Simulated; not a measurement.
Reaction (ligand exchange at the In–C bond): `C[CH](C)[InH2]` + CH₃NH₂ → `C[NH][InH2]` + `CCC`

Isolated molecules relaxed with PBE0-D4/def2-TZVP; ΔE leaves out vibrations. CCSD(T)/CBS adds triple-zeta CCSD(T) − MP2 to the extrapolated MP2 energy (def2 sets, frozen cores). Elements past krypton have def2 core potentials. For In outer-core shells are correlated without core-valence functions, which leaves a few kJ/mol of doubt a bond.

```
             level  ΔE (kJ/mol)
SCS-MP2/def2-QZVPP        -63.2
     MP2/CBS(def2)        -60.6
```

Problem. What does CCSD(T)/CBS give? (Best estimate.)

Solution. The calculation gave: -61.8 kJ/mol. The listed levels differ from it by -1.4, 1.2 kJ/mol.

Largest T1 diagnostic among the species: 0.016.

In def2-TZVPP, CCSD(T) changes the Hartree–Fock value by +7.0 kJ/mol (the triples alone add +0.1 kJ/mol) and MP2 changes it by +8.2 kJ/mol. The D4 term adds +3.9 kJ/mol with B3LYP and +2.2 kJ/mol with PBE0; it sums over pairs of atoms, weighted by their polarisabilities, and B3LYP, whose exchange is more repulsive, gets the larger term. Leaving LDA and LC-ωPBE aside and taking each functional with its dispersion term where it has one, the values, not all of them listed here, spread over 8.9 kJ/mol, from CAM-B3LYP-D4 to revPBE-D4.

B3LYP here is the variant with VWN-RPA as its local correlation; programs differ in this.

CCSD(T)/CBS has its own doubt, a few kJ/mol and more with outer-core shells, so smaller differences from it don't rank the levels.

Wall times of runs on species here (7 to 13 atoms): revPBE-D4/def2-TZVPP single point (4 runs), 0.85 to 4.9 s each; PBE0-D4/def2-TZVP vibrational analysis (4 runs), 25 s to 10 min each. They ran on 2 threads (processor not recorded). The program was a development build.
